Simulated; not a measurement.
Q: Coulomb parameter of the 5d shell of the iridium ion Ir+ in the model configuration [Xe] 4f14 5d7 6s1, as a second difference U = [E(n + 0.5) + E(n - 0.5) - 2 E(n)] / (0.5)^2 with all orbitals relaxed. "Bare": the charge of the atom changes with n. "Screened": the 6s shell takes up the change at fixed total charge, which measures U(5d,5d) + U(6s,6s) - 2 U(5d,6s). Calculated with a radial shooting solver on a logarithmic mesh with Libxc functionals: Dirac Kohn-Sham, PBE, spin-unpolarised, spherical densities, finite nucleus; open shells are shared between the two j in proportion to 2j + 1; Fermi nuclear charge, rms radius 5.4032 fm. Estimate both.

A: U(bare) = 10.765 eV, U(screened by 6s) = 1.061 eV.

Run times: 5 timed runs behind this took 0.17 to 0.18 s of wall time each (median 0.18 s), on one thread (processor not recorded).
